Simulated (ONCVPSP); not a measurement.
**Pseudopotential generation for hydrogen (H): ONCV, LDA (Perdew-Wang 92), scalar-relativistic.**

```
Element                 : hydrogen
Generator               : ONCVPSP 4.0.1
Type                    : optimised norm-conserving Vanderbilt (ONCV)
Functional              : LDA (Perdew-Wang 92)
Relativity              : scalar-relativistic
Frozen core             : none
Valence charge          : 1
Reference configuration : 1s0.75 (charge +0.25)
Partial waves           : 1s: rc 0.80 bohr, ncon 5, nbas 7, qcut 8.9 1/bohr, local; p scattering state at 0.15 Ha: rc 0.85 bohr, ncon 4, nbas 8, qcut 9.1 1/bohr, 1 projector
Local potential         : the s channel
Core correction         : none
```

All-electron outer shells of the reference configuration (LDA (PZ), scalar-relativistic, ld1.x):

| shell | level (eV) | outermost node (bohr) | outermost maximum (bohr) |
| --- | --- | --- | --- |
| 1s | -9.26 | – | 1.01 |

Task: Estimate the cutoffs (Ha) at which the residual kinetic energy of the hardest occupied pseudo-wave falls to 1 and 0.1 mHa per electron.

Result: 28 Ha and 53 Ha.

Task: What does a ghost test show?

Result: No bound ghost flagged; no localised positive-energy state flagged.

Task: Tests: 1s1; 1s0.5. Which has the largest error in its energy relative to the reference configuration, and how large is it?

Result: 1s1, with 0.0 meV (all-electron minus pseudo) on -1.95 eV.

Cost: the ONCVPSP run behind this took 0.8 s of wall time on one thread (processor not recorded).
